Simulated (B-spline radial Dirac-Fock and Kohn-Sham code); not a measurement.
## Scattering functions of Cf⁵³⁺

System: the Cf⁵³⁺ ion, [Kr] 4d9.

The run's input, task.json:

```json
{"items": [{
  "Z": 98,
  "q": 53,
  "cfg": [[1, 0, 2], [2, 0, 2], [2, 1, 6], [3, 0, 2], [3, 1, 6], [3, 2, 10], [4, 0, 2], [4, 1, 6], [4, 2, 9]],
  "A": 251,
  "rrms": 5.8435,
  "do": ["scatter"],
  "s": [0.0, 0.05, 0.1, 0.15, 0.2, 0.25, 0.3, 0.35, 0.4, 0.45, 0.5, 0.6, 0.7, 0.8, 0.9, 1.0, 1.1, 1.2, 1.4, 1.6, 1.8, 2.0, 2.5, 3.0, 3.5, 4.0, 5.0, 6.0],
  "pz": [0, 0.1, 0.14, 0.2, 0.29, 0.42, 0.6, 0.85, 1.2, 1.7, 2.5, 3.6, 5.1, 7.3, 10.0, 15.0, 21.0, 30.0, 44.0, 62.0, 89.0],
  "hv_scatter": [1000, 8047.8, 10000, 17479.3, 30000, 100000, 500000, 1000000]
}]}
```

Run with: `python xray_run.py task.json out`

Model: configuration-average Dirac-Fock orbitals. Program: an atomic code on a B-spline grid. f₀ is the Fourier transform of the spherical electron density, S the Waller-Hartree incoherent function, and s = sin θ/λ. The electron scattering factor follows from the Mott-Bethe formula f_e = 0.023934 Å⁻¹·(Z − f₀)/s².

| s (Å⁻¹) | f₀ | S | f_e (Å) |
| --- | --- | --- | --- |
| 0 | 45.000 | 0.000 | – |
| 0.05 | 44.964 | 0.030 | 507.748 |
| 0.1 | 44.855 | 0.120 | 127.197 |
| 0.15 | 44.675 | 0.268 | 56.723 |
| 0.2 | 44.425 | 0.473 | 32.056 |
| 0.25 | 44.107 | 0.732 | 20.638 |
| 0.3 | 43.723 | 1.043 | 14.434 |
| 0.35 | 43.277 | 1.401 | 10.692 |
| 0.4 | 42.770 | 1.803 | 8.262 |
| 0.45 | 42.207 | 2.243 | 6.594 |
| 0.5 | 41.593 | 2.719 | 5.400 |
| 0.6 | 40.225 | 3.756 | 3.841 |
| 0.7 | 38.703 | 4.877 | 2.896 |
| 0.8 | 37.065 | 6.048 | 2.279 |
| 0.9 | 35.351 | 7.240 | 1.851 |
| 1 | 33.600 | 8.431 | 1.541 |
| 1.1 | 31.845 | 9.604 | 1.309 |
| 1.2 | 30.118 | 10.750 | 1.128 |
| 1.4 | 26.853 | 12.938 | 0.869 |
| 1.6 | 23.956 | 14.990 | 0.692 |
| 1.8 | 21.498 | 16.916 | 0.565 |
| 2 | 19.479 | 18.727 | 0.470 |
| 2.5 | 15.969 | 22.716 | 0.314 |
| 3 | 13.699 | 25.871 | 0.224 |
| 3.5 | 11.826 | 28.310 | 0.168 |
| 4 | 10.090 | 30.268 | 0.132 |
| 5 | 7.291 | 33.338 | 0.087 |
| 6 | 5.672 | 35.674 | 0.061 |

f₀ starts at the number of electrons, 45, and has fallen to half at s ≈ 1.72 Å⁻¹. The sum of ⟨r²⟩ over the electrons is 1.969 bohr². For an ion f_e diverges as s goes to zero, because of the net charge.

Values without a named source are computed, but for edge energies of neutral atoms, which are taken from tables.
